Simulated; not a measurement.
The numbers below are computed, except where a source is named.
Fm, configuration [Rn] 5f11 7s2 7p1 (not the ground configuration). Level of theory: non-relativistic Kohn-Sham, PBE, spin-polarised, spherical densities, point nucleus; open shells are filled with parallel spins first (spin-orbit coupling, left out, can overturn this in heavy ions); relativity is left out, which matters for an element this heavy (a radial shooting solver on a logarithmic mesh with Libxc functionals).

Radial electron density D(r) = 4 pi r^2 rho(r):

```
   r/bohr * D(r) (the largest magnitude, 186, reaches the edge; | marks zero)
 0.001888 |      *
 0.002621 |          *
 0.003638 |                *
 0.005091 |                        *
 0.007068 |                                *
  0.00989 |                                     *
  0.01373 |                                     *
  0.01906 |                                   *
  0.02667 |                                        *
  0.03702 |                                                   *
  0.05181 |                                                      *
  0.07192 |                                                *
  0.09984 |                                                    *
   0.1397 |                                                  *
   0.1939 |                                     *
   0.2714 |                                         *
   0.3767 |                         *
    0.523 |              *
   0.7318 |             *
    1.016 |      *
    1.422 |   *
    1.973 |*
     2.74 *
    3.834 *
    5.322 *
    7.447 *
    10.34 *
    14.35 *
```

D(r) has 5 maxima, at r = 0.0114, 0.0467, 0.116, 0.267, 0.629 bohr, and minima at 0.0191, 0.0761, 0.199, 0.511 bohr, inside which lie 1.89, 11.42, 31.30, 62.05 electrons.

The calculation behind this took 0.33 s of wall time on one thread (processor not recorded).
